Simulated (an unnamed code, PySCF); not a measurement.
Reaction 2 R1 → P1, each structure at its B3LYP-D3(BJ)/def2-TZVP stationary point, reached from a drawn start (curvature not checked).
R1, CoI2 (SMILES [I][Co][I]) (charge 0, multiplicity 4):
| atom | x (Å) | y (Å) | z (Å) |
|---|---|---|---|
| Co | 0.0000 | 0.0001 | -0.0024 |
| I | 2.4310 | -0.0037 | 0.0096 |
| I | -2.4310 | 0.0036 | -0.0073 |
P1, Co2I4 (SMILES [I][Co]1[I][Co]([I])[I]1) (charge 0, multiplicity 7):
```xyz
6

Co     1.7186     0.0039    -0.0125
Co    -1.7186    -0.0047    -0.0030
I     -0.0051     2.0057    -0.0261
I      0.0051    -2.0065     0.0028
I      4.1707     0.0124     0.0137
I     -4.1707    -0.0107     0.0250
```

P less R. No zero-point or thermal terms; open shells are unrestricted; no spin–orbit coupling. The spin states of the d-block species are the ones drawn and need not be the lowest.

Codes used: the unnamed code with Gaussian orbitals; PySCF for the D3/D4 terms. Each number belongs to the level named beside it. Elements past Kr take the def2 small-core potentials, without spin–orbit coupling.

Task: One of these levels gives -2.044 eV for the reaction energy. Which?
(A) SVWN5/def2-TZVPP
(B) revPBE-D3(BJ)/def2-TZVPP
(C) HF/def2-QZVPP

Result: A, SVWN5/def2-TZVPP. The others give -0.886 (HF/def2-QZVPP), -1.415 (revPBE-D3(BJ)/def2-TZVPP)
